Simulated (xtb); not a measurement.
C2H2N3 (SMILES [c]1nc[nH]n1), doublet, from a rough starting geometry.

The xtb input:
```
$ xtb mol.xyz --gfn 2 --uhf 1 --opt vtight --json

# file mol.xyz
7

C      1.56049978    -0.10537045    -0.21706937
N      0.79335327    -1.11655108    -0.13387355
N     -0.47405787    -0.63272356     0.03005920
C     -0.32207011     0.70475662     0.04329863
N      0.99600417     1.05778864    -0.06202795
H     -1.28263906    -1.20075605     0.01744282
H     -1.14596774     1.36803229     0.22891476
```

Question: What does this run give for the total energy at the end of the optimisation, dipole moment?

Answer: 
```
Item                                                 Value
-------------------------------------------  -------------
total energy at the end of the optimisation  -13.938578 Ha
dipole moment                                       3.69 D
```
